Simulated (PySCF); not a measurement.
# Ionisation energy of Rn²⁺ by level of theory

Rn²⁺ [Xe] 4f14 5d10 6s2 6p4 (3P) → Rn³⁺ [Xe] 4f14 5d10 6s2 6p3 (4S), as a difference of total energies. Computed with PySCF 2.14 in aug-cc-pwCVTZ-DK3 (11s10p8d5f1g, 125 functions), with the spin-free X2C one-electron Hamiltonian (Gaussian nucleus). Correlated levels: valence: [Xe] 4f14 5d10 frozen. The calculations carry no spin-orbit coupling.

| method | ionisation energy (eV) |
| --- | --- |
| UHF | 27.540 |
| MP2 (valence) | 28.203 |
| SCS-MP2 (valence) | 28.276 |
| CCSD (valence) | 28.337 |
| CCSD(T) (valence) | 28.360 |

Q: How much does correlation contribute at CCSD(T) (valence)?

A: 28.360 − (27.540) = 0.820 eV, measured against UHF.

Spin-orbit coupling is strong in these open shells (close to jj coupling). The scalar numbers leave it out and a first-order estimate fails, so it can dominate the gap to the real levels.

Errors of the correlated levels include the incompleteness of this basis and the frozen core.

For comparison: 29.4 ± 1 eV (semi-empirical (NIST evaluation); NIST Atomic Spectra Database, ionization energies).
